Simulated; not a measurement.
Consider the substitution at a C–B bond: `BCCBC` + `O[SiH2]N[SiH3]` → `CN([SiH3])[SiH2]O` + `BCCB`.

Computed with an electronic-structure code on PBE0-D4/def2-TZVP structures; ΔE is electronic, products minus reactants. CBS: MP2 limit from def2 TZ/QZ plus the TZ coupled-cluster correction, frozen cores. Functionals use def2-TZVPP. One conformer a species, not always the lowest.

`BCCBC`:

Z-matrix (Å, degrees):
```
C
C 1 1.552
B 1 1.545 2 99.1
H 1 1.092 2 109.1 3 120.7
H 1 1.092 2 109.1 3 -120.7
B 2 1.566 1 117.7 3 178.5
H 2 1.102 1 111.3 3 -58.8
H 2 1.102 1 111.5 3 55.6
H 3 1.200 1 120.6 2 -86.6
H 3 1.200 1 120.6 2 85.8
C 6 1.553 2 125.1 1 -1.4
H 6 1.204 2 116.1 1 -179.1
H 11 1.091 6 115.5 2 15.7
H 11 1.093 6 112.8 2 143.2
H 11 1.102 6 105.9 2 -102.7
```

`O[SiH2]N[SiH3]`:

Cartesian coordinates in Å:
```
O -0.939 2.066 -0.104
Si 0.271 1.142 -0.728
N 0.066 -0.550 -0.497
Si 0.160 -1.429 0.988
H -1.827 1.920 -0.433
H 1.468 1.624 -0.006
H 0.384 1.334 -2.199
H -0.170 -1.077 -1.325
H -1.165 -1.945 1.431
H 0.680 -0.488 2.011
H 1.073 -2.597 0.862
```

`CN([SiH3])[SiH2]O`:

```xyz
14

C    -0.008    1.451   -0.594
N    -0.217    0.172    0.081
Si   -0.294    0.229    1.809
Si   -0.171   -1.282   -0.834
O     1.324   -1.926   -1.092
H    -0.207    1.357   -1.665
H     1.015    1.825   -0.472
H    -0.690    2.215   -0.205
H    -1.402    1.130    2.234
H    -0.523   -1.146    2.314
H     0.963    0.773    2.396
H    -0.894   -2.328   -0.083
H    -0.787   -0.959   -2.150
H     1.892   -1.508   -1.740
```

`BCCB`:

Z-matrix (Å, degrees):
```
C
C 1 1.584
B 1 1.985 2 49.5
B 1 1.537 2 79.0 3 -135.7
H 1 1.083 2 110.3 3 103.5
H 1 1.109 2 113.1 3 -22.4
H 2 1.108 1 113.1 3 113.3
H 2 1.083 1 110.3 3 -120.8
H 3 1.194 1 108.6 2 113.4
H 3 1.196 1 109.1 2 -112.5
H 4 1.196 1 119.1 2 92.1
H 4 1.194 1 119.5 2 -91.0
```

```tsv
level	ΔE (eV)
r2SCAN-D4	0.78
PBE0-D4	0.71
ωB97M-V	0.79
PBE0	0.75
CCSD(T)/def2-TZVPP	0.79
HF/def2-QZVPP	1.31
MP2/def2-QZVPP	0.71
HF/CBS(def2)	1.31
```

Q: What does CCSD(T)/CBS give? (An estimate is asked.)

A: the program gave: +0.81 eV. The listed levels differ from it by -0.03, -0.10, -0.02, -0.06, -0.02, 0.50, -0.10, 0.50 eV.

Largest T1 diagnostic among the species: 0.011.

The D4 term adds −0.08 eV with B3LYP and −0.04 eV with PBE0; it sums over pairs of atoms, weighted by their polarisabilities, and B3LYP, whose exchange is more repulsive, gets the larger term. From PBE to PBE0 (25 % exact exchange), in def2-TZVPP and without D4, ΔE moves by +0.06 eV. In def2-TZVPP, CCSD(T) changes the Hartree–Fock value by −0.53 eV (the triples alone add −0.10 eV) and MP2 changes it by −0.61 eV.

B3LYP here is the variant with VWN-RPA as its local correlation; programs differ in this.

CCSD(T)/CBS has its own doubt, a few kJ/mol and more with outer-core shells, so smaller differences from it don't rank the levels.

Wall times of runs on species here (11 to 15 atoms): PBE0-D4/def2-TZVPP single point (4 runs), 2.2 to 10 s each on 2 to 4 threads, plus one NVIDIA H100 GPU for one of the runs; r2SCAN-D4/def2-TZVPP single point (4 runs), 3.6 to 10 s each on 2 to 4 threads, plus one NVIDIA H100 GPU for one of the runs; B97M-V/def2-TZVPP single point (2 runs), 11 to 13 s each on 2 to 4 threads; MP2/def2-QZVPP single point (4 runs), 13 to 35 s each on 2 to 4 threads, plus one NVIDIA H100 GPU for one of the runs; PBE0-D4/def2-TZVP vibrational analysis (2 runs), 3.3 to 3.6 min each on 2 to 4 threads; CCSD(T)/def2-TZVPP single point (4 runs), 11 s to 14 min each on 2 to 4 threads, plus one NVIDIA H100 GPU for one of the runs. They ran on various AMD EPYC and Arm Neoverse processors. The hosts and some GPUs were shared, so the times are rough. The program was a development build.
